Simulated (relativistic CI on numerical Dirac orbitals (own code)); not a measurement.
One change at a time: Cn⁶⁸⁺

Base calculation: Dirac-Coulomb-Breit CI, orbitals from a KLI potential per configuration, model QED (radiative potential, 1s self-energy scaled to tabulated hydrogen-like ionisation energies up to Z = 110 and extrapolated), unscaled Slater integrals.

Configurations in the expansion (outside the closed core [Ar] 3d10): 4s²4p⁶4d⁸, 4s²4p⁶4d⁷4f, 4s²4p⁵4d⁹, 4s²4p⁵4d⁸4f, 4s4p⁶4d⁹, 4s4p⁶4d⁸4f, 4s²4p⁶4d⁷5s, 4s²4p⁶4d⁶4f5s, 4s²4p⁶4d⁷5p, 4s²4p⁵4d⁸5s, 4s²4p⁶4d⁷5f, 4s²4p⁶4d⁶5s5p, 4p⁶4d⁹4f, 4s²4p⁶4d⁷6p, 4s4p⁶4d⁸5p, 4p⁶4d⁹5p, 4p⁶4d¹⁰, 4p⁵4d¹⁰4f, 4p⁶4d⁹5s, 4p⁵4d¹⁰5s, 4p⁵4d⁹4f5s. Double excitations out of closed p, d and f shells are left out; levels of such configurations are missing from the list, as are those of other unlisted configurations, and high levels can miss mixing partners.

Variants: (1) P86 correlation estimate; (2) one mean potential for all configurations; (3) only the first 3 configurations. Shifts of the energy above 4s²4p⁶4d⁸ ³F4, in eV, for the lowest level and the first level of each name with at least 55 % of one term (blank where a level changes its place among those of its configuration and J or its character, or is not in the variant):

```
           Level     Base    Δ(1)    Δ(2)    Δ(3)
   4s²4p⁶4d⁸ ³F4    0.000   0.000   0.000   0.000
   4s²4p⁶4d⁸ ¹S0   23.043  -0.003  -0.004  -1.195
   4s²4p⁶4d⁸ ³F3  150.640  -0.002  +0.005  -0.476
   4s²4p⁶4d⁸ ¹G4  161.091  -0.002  +0.003  -0.332
   4s²4p⁶4d⁸ ³P1  161.133  -0.002  +0.003  -0.650
   4s²4p⁶4d⁸ ³F2  306.849  -0.004  +0.009  -0.965
   4s²4p⁶4d⁸ ³P0  325.000  -0.005  +0.007  -1.499
4s²4p⁶4d⁷4f ³D°1  384.371  +2.510  -0.347  -3.336
4s²4p⁶4d⁷4f ³P°0  392.507  +2.518  -0.344  -3.467
  4s²4p⁵4d⁹ ³F°4  492.833  +0.589  -0.378  -2.888
4s²4p⁶4d⁷4f ⁵D°0  528.997  +2.509  -0.360  -3.582
```

At this charge energies of transitions that change n are usually good to better than 1 %, and those within a shell (Δn = 0) to a few per cent.

Ionisation energy from the two ground configurations alone: base 5034.85 eV; P86 correlation estimate 5037.29 eV.

LS names give the leading component of a level, which can be under half, so a name can repeat, a term be missing and a line seem to break the LS rules.

Timing: 4 timed runs behind this needed 0.35 to 3.3 s of wall time each, on one thread of Arm Neoverse V1. The hosts were shared with other jobs.
